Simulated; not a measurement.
Ideal-gas functions of C₂H₂FNSe, SMILES `FC1([SeH])C=N1` at 800 K and 1 bar, from a frequency run at PBE0-D4/def2-TZVP.

Molar mass 138.0 g/mol, point group C1 (symmetry number 1), electronic degeneracy 1, moments of inertia 73.131, 224.999, 270.8 u Å². Harmonic wavenumbers (cm⁻¹, unscaled): 145, 267, 313, 336, 485, 581, 770, 845, 909, 1037, 1083, 1365, 1727, 2444, 3237.

Use S(trans) = R[1.5 ln M + 2.5 ln T − 1.1517]; rotational temperatures θ = 24.2544 K / I; S(rot) = R[ln(√π/σ · √(T³/θAθBθC)) + 1.5]; for each mode x = 1.438777 ν̃/T, S = R[x/(eˣ − 1) − ln(1 − e⁻ˣ)] and H = RT x/(eˣ − 1); 1 cm⁻¹ = 0.0119627 kJ/mol; R = 8.31446 J/(mol·K).

Q: By hand: the entropy, in J/(mol·K).

A: Translation 190.8. Rotation: θ = 0.3317, 0.1078, 0.0896 K, giving 124.5. Vibration, mode by mode: 19.51, 14.49, 13.20, 12.63, 9.71, 8.32, 6.24, 5.59, 5.10, 4.24, 3.97, 2.66, 1.59, 0.56, 0.17, in all 108.0. Electronic 0.0. Sum 423.3 J/(mol·K).

Q: By hand: H − E and G − E in kJ/mol, counted from the electronic energy.

A: Zero-point energy ½ × 15544 × 0.0119627 = 93.0; thermal vibration 44.7; translation, rotation and pV give 4 RT = 26.6. H − E = 164.3 kJ/mol, and G − E = 164.3 − 800 × 423.3/1000 = -174.3 kJ/mol.

Vibration gives 26 % of the entropy, 19.5 J/(mol·K) of it from the mode under 150 cm⁻¹: soft modes count most, and the harmonic formula is weakest for them. The sum counts one conformer and one mirror image; others add a mixing term.

Wall times of runs on this molecule (7 atoms): PBE0-D4/def2-TZVP relaxation, 24 s; PBE0-D4/def2-TZVP vibrational analysis, 86 s. They ran on 4 threads of Arm Neoverse V1 (where recorded). Some hosts were shared, and the program was a development build.
